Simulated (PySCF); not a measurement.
Input for PySCF:
```python
from pyscf import gto, scf, cc

mol = gto.M(
    atom='''
O    -0.000000   -0.000000   -0.549573
O     0.000000    0.000000    0.549573
''',
    basis='sto-3g',
    charge=1,
    spin=1,
    verbose=4,
)

mf = scf.UHF(mol)
mf.kernel()

mycc = cc.CCSD(mf, frozen=2)
mycc.kernel()
et = mycc.ccsd_t()
print('E(CCSD(T)) = %.10f' % (mycc.e_tot + et))
```

**Question.** What is the computed total energy (CCSD(T)/STO-3G run with PySCF)?

**Answer.** -147.3687 Eh

This value belongs to the state on which the SCF converged, which isn't shown to be the lowest.
